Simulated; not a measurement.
Values are calculated unless marked as measured or tabulated.
Neutral livermorium, 116 electrons, occupied as [Rn] 5f14 6d10 7p4 7d2 (a chosen configuration; the ground configuration is not known). Code: a radial shooting solver on a logarithmic mesh with Libxc functionals. Model: scalar-relativistic Kohn-Sham, OLYP, spin-polarised, spherical densities, point nucleus; open shells are filled with parallel spins first (spin-orbit coupling, left out, can overturn this in heavy ions).

Local quantities along the radius. ELF = 1/(1 + alpha^2) is the electron localisation function; alpha = (tau - tau_W)/tau_unif compares the Pauli kinetic energy density with that of the uniform gas (summed over spins). tau is taken from the large components.

r (bohr)	ELF	alpha
0.0007172	1.000	0.01187
0.0008552	1.000	0.01403
0.001012	1.000	0.01664
0.001197	1.000	0.01997
0.001416	0.999	0.02432
0.001675	0.999	0.03013
0.001981	0.999	0.03806
0.002343	0.998	0.04919
0.002794	0.996	0.06615
0.003305	0.992	0.09044
0.00391	0.984	0.1277
0.004625	0.966	0.1865
0.005471	0.927	0.2810
0.006472	0.842	0.4333
0.007656	0.691	0.6681
0.00913	0.499	1.002
0.0108	0.367	1.313
0.01278	0.330	1.426
0.01511	0.388	1.256
0.01788	0.523	0.9557
0.02115	0.664	0.7111
0.02502	0.747	0.5826
0.02983	0.752	0.5742
0.03529	0.667	0.7065
0.04174	0.496	1.008
0.04938	0.359	1.335
0.05841	0.381	1.275
0.0691	0.540	0.9238
0.08174	0.674	0.6954
0.09747	0.670	0.7015
0.1153	0.508	0.9840
0.1364	0.349	1.364
0.1613	0.424	1.166
0.1909	0.626	0.7732
0.2258	0.698	0.6577
0.2671	0.579	0.8528
0.3185	0.328	1.430
0.3767	0.354	1.352
0.4457	0.588	0.8364
0.5272	0.647	0.7389
0.6236	0.547	0.9103
0.7377	0.437	1.135
0.8727	0.461	1.080
1.041	0.569	0.8701
1.231	0.583	0.8462
1.456	0.473	1.056
1.723	0.328	1.432
2.038	0.280	1.603
2.41	0.353	1.354
2.851	0.434	1.142
3.4	0.378	1.282
4.022	0.248	1.739
4.758	0.167	2.231
5.628	0.134	2.543
6.658	0.104	2.928
7.876	0.067	3.741
9.316	0.035	5.285
11.11	0.014	8.257
13.14	0.005	13.79
15.55	0.001	26.37
18.39	0.000	62.12

On this mesh the ELF has minima near r = 0.013, 0.049, 0.14, 0.32, 0.74, 2.0 bohr, which separate the shells, and maxima near 0.030 (0.75), 0.082 (0.67), 0.23 (0.70), 0.53 (0.65), 1.2 (0.58), 2.9 (0.43).

Self-consistent cycle (total energy in hartree, residual of the potential): 1: -51924.55635, 2e+01; 2: -51925.96401, 1e+01; 3: -51920.78598, 2e+00; 4: -51919.79008, 3e-01; 5: -51919.80740, 2e-02; 6: -51919.82242, 3e-03; 7: -51919.82340, 2e-04; 8: -51919.82351, 3e-05; 9: -51919.82350, 2e-05; 10: -51919.82350, 1e-05; 11: -51919.82350, 4e-06; 12: -51919.82350, 2e-07; 13: -51919.82350, 8e-08; 14: -51919.82350, 1e-08.

Cost: the run behind this took 0.57 s of wall time on one thread of Arm Neoverse N1. The host was shared with other jobs, which can slow a run.
